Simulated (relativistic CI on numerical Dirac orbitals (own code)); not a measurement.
**Md⁶⁴⁺: sensitivity of the levels to the model**

Base calculation: Dirac-Coulomb-Breit CI, orbitals from a KLI potential per configuration, model QED, unscaled Slater integrals.

Configuration list (outside the closed core [Ar] 3d10): 4s2.4p6.4d, 4s2.4p6.4f, 4s2.4p5.4d2, 4s2.4p5.4d.4f, 4s.4p6.4d2, 4s.4p6.4d.4f, 4s2.4p6.5s, 4s2.4p6.5p, 4s2.4p6.5d, 4s2.4p5.4d.5s, 4p6.4d2.4f, 4s2.4p6.5f, 4s.4p6.4f.5s, 4s2.4p5.4d.5p, 4s2.4p6.5g, 4s2.4p5.4d.5d, 4s.4p6.4d.5s, 4p6.4d3, 4p5.4d4, 4p5.4d3.4f, 4p6.4d.4f2, 4p6.4f3, 4p5.4d2.4f2, 4p5.4d.4f3, 4p6.4f2.5s, 4s.4p6.4f2, 4s.4p5.4f3, 4s.4p6.4f.5p, 4s.4p5.4f2.5p, 4p6.4f2.5p. Double excitations out of closed p, d and f shells are left out; levels of such configurations are missing from the list, as are those of other unlisted configurations, and high levels can miss mixing partners. These lack a partner that the ground configuration has and come out too high: 4s2.4p5.4d.5s, 4s2.4p5.4d.5p, 4s2.4p5.4d.5d, 4s2.4p6.5d, 4s2.4p6.5f.

Variants: (1) QED terms removed. Shifts of the energy above 4s2.4p6.4d 2D_3/2, in eV, for the lowest level and the first level of each name with at least 55 % of one term (blank where a level changes its place among those of its configuration and J or its character, or is not in the variant):

```
               Level     Base    Δ(1)
   4s2.4p6.4d 2D_3/2    0.000   0.000
   4s2.4p6.4d 2D_5/2   97.746  -0.204
 4s2.4p5.4d2 4D°_1/2  258.929  +1.043
 4s2.4p5.4d2 4G°_9/2  352.989  +0.853
4s2.4p5.4d2 2H°_11/2  360.154  +0.853
 4s2.4p5.4d2 2G°_9/2  372.818  +0.852
 4s2.4p5.4d2 2P°_1/2  401.460  +0.859
  4s2.4p6.4f 2F°_5/2  429.025  +0.343
  4s2.4p6.4f 2F°_7/2  432.351  +0.059
4s2.4p5.4d2 4G°_11/2  450.112  +0.657
4s2.4p5.4d.4f 4G_5/2  646.083  +1.093
4s2.4p5.4d.4f 4D_1/2  662.036  +1.094
```

At this charge energies of transitions that change n are usually good to better than 1 %, and those within a shell (Δn = 0) to a few per cent.

Ionisation energy from the two ground configurations alone: base 4371.32 eV. The NIST ASD value (theoretical) is 4371 eV.

LS names give the leading component of a level, which can be under half, so a name can repeat, a term be missing and a line seem to break the LS rules.

Of two timed runs behind this, the shorter took 10 s of wall time and the longer 11 s, on one thread of Intel Xeon 6975P-C (Granite Rapids). The hosts were shared with other jobs.
